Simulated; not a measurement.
Reactions of H4OSSi2 (`[SiH3]O[Si]S`).

Isolated molecules relaxed with PBE0-D4/def2-TZVP; ΔE leaves out vibrations. CCSD(T)/CBS is the MP2 limit (def2-TZVPP, def2-QZVPP) plus CCSD(T) − MP2 in def2-TZVPP, frozen cores. Small cases extrapolate CCSD(T) itself. DFT in def2-TZVPP. No spin–orbit coupling; open shells (•) take unrestricted orbitals. Spin–orbit coupling would lower the free atoms: a little for O, S, Si. Elements past krypton have def2 core potentials. Bonds to Br, Sn are less sure, by a few kJ/mol each and by 10 to 20 or more in all where they break to atoms, as the def2 sets lack core-valence functions. Scalar relativity is left out up to krypton. Each species was taken in one conformer, which may not be the lowest.

```
                                                            reaction  ωB97X-V (kcal/mol)  PBE-D4 (kcal/mol)  ωB97M-V (kcal/mol)  PBE0-D4 (kcal/mol)
                         `[SiH3]O[Si]S` + H–F → `F[Si]O[SiH3]` + H₂S               -23.2              -18.4               -23.1               -18.8
`[SiH3]O[Si]S` + `[OH][SnH2][OH]` → `[OH][SnH2][O][SiH3]` + `O[Si]S`                -0.8               -0.3                -0.9                -0.6
                          `[SiH3]O[Si]S` + H₂ → `[SiH]O[SiH3]` + H₂S                22.3               26.1                23.3                24.6
 `[SiH3]O[Si]S` + `CO[Si](O)(O)O` → `CO[Si](O)(O)O[SiH3]` + `O[Si]S`                -2.9               -2.5                -2.9                -2.7
       `[SiH3]O[Si]S` + `C[SiH](N)O` → `C[SiH](N)O[SiH3]` + `O[Si]S`                -1.7               -1.6                -1.8                -1.6
                        `[SiH3]O[Si]S` + HBr → `[SiH3]O[Si]Br` + H₂S               -11.2              -10.4               -11.9               -10.8
                           `[SiH3]O[Si]S` + H–F → `F[Si]S` + silanol                -5.8               -5.5                -5.9                -4.6
                        `[SiH3]O[Si]S` + CH₃SH → `CS[Si]S` + silanol                 9.1                3.9                 8.8                 5.1
                             `[SiH3]O[Si]S` → 4 H• + O• + S• + 2 Si•               638.9              634.8               639.6               624.4
                           `[SiH3]O[Si]S` + NH₃ → `N[Si]S` + silanol                 7.6                7.0                 7.9                 6.9
```

(1) Give the CCSD(T)/CBS values in the same order. (An estimate is asked.)

Largest T1 diagnostic: 0.015, for `F[Si]S`.

Extrapolated directly: `[SiH3]O[Si]S` → 4 H• + O• + S• + 2 Si•.

## Answers

(1) Computed: -21.0, -1.0, 23.4, -2.6, -1.4, -11.5, -4.0, 7.5, 637.3, 8.0 kcal/mol.

Wall-clock times of runs on species here (2 to 15 atoms): PBE-D4/def2-TZVPP single point (21 runs), 0.1 to 3.1 s each on 2 to 4 threads, plus one NVIDIA H100 GPU for 2 of the runs; B97M-V/def2-TZVPP single point (18 runs), 0.15 to 11 s each on 2 to 4 threads; CCSD(T)/def2-QZVPP single point (11 runs), 0.15 s to 9 min each on 2 to 4 threads, plus one NVIDIA H100 GPU for 3 of the runs; PBE0-D4/def2-TZVP vibrational analysis (18 runs), 0.15 s to 3.2 min each on 2 to 4 threads. They ran on various AMD EPYC, Arm Neoverse and Intel Xeon processors (where recorded). Some hosts and some GPUs were shared with other jobs. The program was a development build.
